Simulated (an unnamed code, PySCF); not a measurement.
Breaking a bond: SMILES N[SiH3], singlet. The Si1–N5 bond (Si1 also carries H, H, H; N5 carries H, H) is pulled apart rigidly from the PBE0/def2-TZVP optimised geometry. Each curve is given relative to its own lowest point near equilibrium.

```csv
R / Å,A,B,C,D
1.37,87.2,86.3,86.3,82.4
1.47,39.1,39.2,39.2,36.3
1.55,17.3,17.6,17.6,15.5
1.63,5.4,5.7,5.7,4.5
1.69,1.2,1.4,1.4,0.8
1.72,0.3,0.4,0.4,0.0
1.76,0.0,0.0,0.0,0.0
1.83,1.7,1.4,1.4,2.1
1.89,4.9,4.3,4.3,5.5
1.98,11.7,10.4,10.4,12.6
2.14,27.2,24.6,24.6,28.4
2.32,46.1,42.0,42.0,47.7
2.61,73.9,67.7,67.7,76.9
2.86,91.7,83.7,85.1,97.8
3.08,101.6,91.3,96.5,112.6
3.43,109.1,96.8,108.6,130.2
3.83,112.3,99.2,116.9,143.8
4.26,113.9,100.4,122.1,153.5
4.61,114.6,100.9,124.6,159.0
5.21,115.3,101.2,127.0,165.3
6.05,115.7,101.4,128.3,170.3
```

Energies in kcal/mol.

Assign the columns to these levels of theory: CCSD on RHF/cc-pVDZ, 6 core orbitals frozen in PySCF 2.14.0; restricted CAM-B3LYP/cc-pVDZ (PySCF 2.14.0); the unnamed code with restricted PBE/cc-pVDZ; the unnamed code with unrestricted PBE/cc-pVDZ.

A is RCCSD; B is UKS-PBE; C is RKS-PBE; D is RKS-CAM-B3LYP.

The restricted form behind RKS-CAM-B3LYP, RKS-PBE keeps the bonding electrons paired and can't separate into open-shell fragments. The unrestricted determinant behind UKS-PBE is spin-contaminated at 2.86 to 6.05 Å (<S²> up to 1.0, against 0.00 for a pure singlet). The T1 diagnostic of CCSD on the restricted reference of RCCSD exceeds 0.045 at 3.08 to 4.26 Å.
